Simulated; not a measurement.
Bh II, 106 electrons, occupied as [Rn] 5f14 6d4 7s2.

Method: scalar-relativistic Kohn-Sham, LDA (Slater exchange, VWN5 correlation), spin-polarised, spherical densities, finite nucleus; open shells are filled with parallel spins first (spin-orbit coupling, left out, can overturn this in heavy ions); Fermi nuclear charge, rms radius 5.97 fm (estimated from 0.836 A^(1/3) + 0.57 fm); computed with a radial shooting solver on a logarithmic mesh with Libxc functionals.

Energy parts (eV):
part                       energy
total                 -1128184.96
kinetic                1438247.94
electron-nucleus      -2957172.40
Hartree                 407221.06
exchange-correlation    -16481.55

Orbitals (lengths in bohr, moments of r in powers of bohr; <r^-3> diverges for s and p1/2; r(max) is where P^2 peaks; r(90%) holds 90 % of the orbital's charge):
orbital,occ.,eigenvalue (eV),<r^-3>,r(max),<r^4>,r(90%)
1s up,1,-169751.9,-,0.005946,8.325e-08,0.0202
1s down,1,-169751.9,-,0.005946,8.325e-08,0.0202
2s up,1,-33802.73,-,0.03750,0.00001046,0.0707
2s down,1,-33802.63,-,0.03750,0.00001046,0.0707
2p up,3,-26215.22,93170,0.03390,0.00001161,0.0725
2p down,3,-26215.13,93170,0.03390,0.00001161,0.0725
3s up,1,-8942.867,-,0.1077,0.0003698,0.172
3s down,1,-8942.825,-,0.1077,0.0003698,0.172
3p up,3,-6903.330,24030,0.1147,0.0005124,0.187
3p down,3,-6903.287,24030,0.1147,0.0005124,0.187
3d up,5,-5538.039,2256,0.09467,0.0004076,0.177
3d down,5,-5537.972,2256,0.09467,0.0004076,0.177
4s up,1,-2487.265,-,0.2387,0.006990,0.356
4s down,1,-2487.185,-,0.2387,0.006989,0.356
4p up,3,-1825.718,6826,0.2633,0.01079,0.397
4p down,3,-1825.640,6825,0.2633,0.01079,0.397
4d up,5,-1305.894,600.2,0.2659,0.01314,0.419
4d down,5,-1305.804,600.2,0.2659,0.01314,0.419
4f up,7,-804.3731,140.4,0.2249,0.01241,0.415
4f down,7,-804.2888,140.4,0.2249,0.01240,0.415
5s up,1,-617.5581,-,0.4787,0.1054,0.698
5s down,1,-617.3834,-,0.4787,0.1054,0.698
5p up,3,-399.8566,1883,0.5429,0.1873,0.807
5p down,3,-399.6915,1882,0.5429,0.1872,0.807
5d up,5,-215.0546,142.7,0.6002,0.3386,0.939
5d down,5,-214.8659,142.8,0.6002,0.3374,0.938
6s up,1,-107.7412,-,0.9754,2.175,1.49
6s down,1,-106.8309,-,0.9733,2.131,1.48
6p up,3,-54.1115,323.0,1.190,5.825,1.91
6p down,3,-52.4917,330.6,1.183,5.683,1.90
5f up,7,-46.0083,21.50,0.6866,1.220,1.28
5f down,7,-45.5401,21.70,0.6860,1.173,1.27
7s up,1,-15.8882,-,2.339,91.77,3.82
7s down,1,-14.2043,-,2.379,107.1,3.97
6d up,4,-14.0821,12.03,1.637,39.17,3.08
6d down,0,-12.0279,11.85,1.628,45.92,3.20

The highest occupied level is 6d up at -14.082 eV. The density falls to 0.001 e/bohr^3 at r = 4.36 bohr. Spin moment in Bohr magnetons: 4. For comparison, the ionisation energy in NIST's Atomic Spectra Database is 17.5 eV (semi-empirical). In exact Kohn-Sham theory the highest level is minus the ionisation energy, but local and semilocal functionals leave it too shallow, through self-interaction and a potential that decays too fast; potentials with the right tail come closer. The electron density at the nucleus is 2.554e+07 e/bohr^3 (large components only). The spin density at the nucleus is -3.20 e/bohr^3 (1s -0.71, 2s -4.89, 3s 1.45, 4s 1.87, 5s 0.15, 6s -96.74, 7s 95.68).

Cost: the run behind this needed 0.45 s of wall time on one thread of Arm Neoverse N1. The host was shared with other jobs, which can slow a run.
